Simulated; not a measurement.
Coulomb parameter of the 5f shell of neutral nobelium in the model configuration [Rn] 5f13 7s2 7p1, as a second difference U = [E(n + 0.25) + E(n - 0.25) - 2 E(n)] / (0.25)^2 with all orbitals relaxed. "Bare": the charge of the atom changes with n. "Screened": the 7p shell takes up the change at fixed total charge, which measures U(5f,5f) + U(7p,7p) - 2 U(5f,7p). All-electron calculation, Dirac Kohn-Sham, PBE, spin-unpolarised, spherical densities, point nucleus; open shells are shared between the two j in proportion to 2j + 1. Program: a radial shooting solver on a logarithmic mesh with Libxc functionals.

| case | configuration | E - E(n) (eV) |
|---|---|---|
| start | [Rn] 5f13 7s2 7p1 | 0.000 |
| bare +0.25 | [Rn] 5f13.25 7s2 7p1 | -2.943 |
| bare -0.25 | [Rn] 5f12.75 7s2 7p1 | 3.728 |
| screened +0.25 | [Rn] 5f13.25 7s2 7p0.75 | -2.612 |
| screened -0.25 | [Rn] 5f12.75 7s2 7p1.25 | 3.041 |

U(bare) = 12.552 eV, U(screened by 7p) = 6.855 eV, against the Slater integral F0(5f,5f) = 24.010 eV with frozen orbitals. The step up makes a negative ion, whose loosely bound charge lowers the bare value.

Timing: 5 timed runs behind this took 0.26 to 0.27 s of wall time each (median 0.26 s), on one thread (processor not recorded).
